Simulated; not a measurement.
Reactions of `CC(C)[SiH3]`.

Gas-phase electronic energies from the program, PBE0-D4/def2-TZVP geometries. CBS: MP2 limit from def2 TZ/QZ plus the TZ coupled-cluster correction, frozen cores. This one scheme is used for every species, atoms too. DFT in def2-TZVPP. Open shells (•) are unrestricted, without spin–orbit coupling. Spin–orbit coupling would lower the free atoms: a little for C, Si. def2 core potentials past Kr. For Br, In, Mg, Se outer-core shells are correlated without core-valence functions, so the limit isn't a true one: a few kJ/mol of doubt a bond, and 10 to 20 or more in all where bonds break to atoms. Scalar relativity is left out up to krypton. One conformer a species, not always the lowest.

| reaction | CCSD(T)/CBS(def2) (kcal/mol) |
| --- | --- |
| `CC(C)[SiH3]` + `[SH][Mg][Cl]` → `C[S][Mg][Cl]` + `CC[SiH3]` | 7.1 |
| `CC(C)[SiH3]` + H₂ → `CC[SiH3]` + CH₄ | -16.7 |
| `CC(C)[SiH3]` → `C[CH]C`• + `[SiH3]`• | 86.2 |
| `CC(C)[SiH3]` → 3 C• + 10 H• + Si• | 1214.8 |
| `CC(C)[SiH3]` + `C[O][InH][CH3]` → `CC[O][InH][CH3]` + `CC[SiH3]` | -4.4 |
| `CC(C)[SiH3]` + `N=C(N)[SeH]` → `N=C(N)[Se][SiH3]` + propane | ? |
| `CC(C)[SiH3]` + `BrCBr` → `CC(Br)Br` + `CC[SiH3]` | ? |
| `CC(C)[SiH3]` → SiH₄ + propene | 29.2 |
| `CC(C)[SiH3]` + `FB[SeH]` → `C[Se]BF` + `CC[SiH3]` | ? |
| `CC(C)[SiH3]` → propane + `[SiH2]` | 53.4 |

Question: Fill in the missing values. (Estimate.)

Answer: Computed: `CC(C)[SiH3]` + `N=C(N)[SeH]` → `N=C(N)[Se][SiH3]` + propane: -18.2 kcal/mol; `CC(C)[SiH3]` + `BrCBr` → `CC(Br)Br` + `CC[SiH3]`: -4.7 kcal/mol; `CC(C)[SiH3]` + `FB[SeH]` → `C[Se]BF` + `CC[SiH3]`: 0.0 kcal/mol.

Largest T1 diagnostic: 0.015, for `C[O][InH][CH3]`.

Wall times of runs on species here (2 to 14 atoms): PBE0-D4/def2-TZVPP single point (20 runs), 0.05 to 14 s each on 2 to 4 threads, plus one NVIDIA H100 GPU for one of the runs; PBE0-D4/def2-TZVP vibrational analysis (19 runs), 0.15 s to 2.8 min each on 2 to 4 threads, plus one NVIDIA H100 GPU for one of the runs. They ran on various AMD EPYC, Arm Neoverse and Intel Xeon processors (where recorded). Some hosts and some GPUs were shared with other jobs. The program was a development build.
